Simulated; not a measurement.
Values are calculated unless marked as measured or tabulated.
Question: Isoelectronic series with 38 electrons, all held in the configuration [Kr] 5s2, which need not be the ground one along the series. Code: a radial shooting solver on a logarithmic mesh with Libxc functionals. Model: Dirac Kohn-Sham, BLYP, spin-unpolarised, spherical densities, finite nucleus; Fermi nuclear charge, rms radius of each element as measured or else 0.836 A^(1/3) + 0.57 fm. Total energies (hartree) and orbital eigenvalues (Ry):

ion,E (hartree),5s1/2,4p3/2,4p1/2
Sr,-3180.24908,-0.24809,-1.62898,-1.71485
Tc5+,-4280.01236,-3.93476,-8.47758,-8.72772
Cd10+,-5561.64457,-10.11493,-18.97294,-19.51835
Ce20+,-8688.9174,-29.26057,-49.96006,-51.71504
Eu25+,-10547.0010,-42.21663,-70.36887,-73.18660
Er30+,-12611.9528,-57.48257,-94.05707,-98.37075
Ta35+,-14893.6875,-75.12636,-121.0449,-127.4113
Pt40+,-17404.1378,-95.23565,-151.3610,-160.4895
Bi45+,-20157.6879,-117.9193,-185.0409,-197.8301
Ra50+,-23171.6084,-143.3100,-222.1255,-239.7115
Np55+,-26468.3690,-171.5756,-262.6600,-286.4811
Cf60+,-30074.2115,-202.9149,-306.6948,-338.5767
Lr65+,-34023.4739,-237.5794,-354.2832,-396.5601
Hs70+,-38361.7336,-275.8904,-405.4806,-461.1702
Og80+,-48449.2839,-365.0956,-518.9406,-614.5831

Estimate the row of I15+.

Answer: E (hartree) -7029.40996; 5s1/2 -18.56687; 4p3/2 -32.82310; 4p1/2 -33.84795.

Run times: 16 timed runs behind this took 0.1 to 0.13 s of wall time each (median 0.11 s), on one thread (processor not recorded).
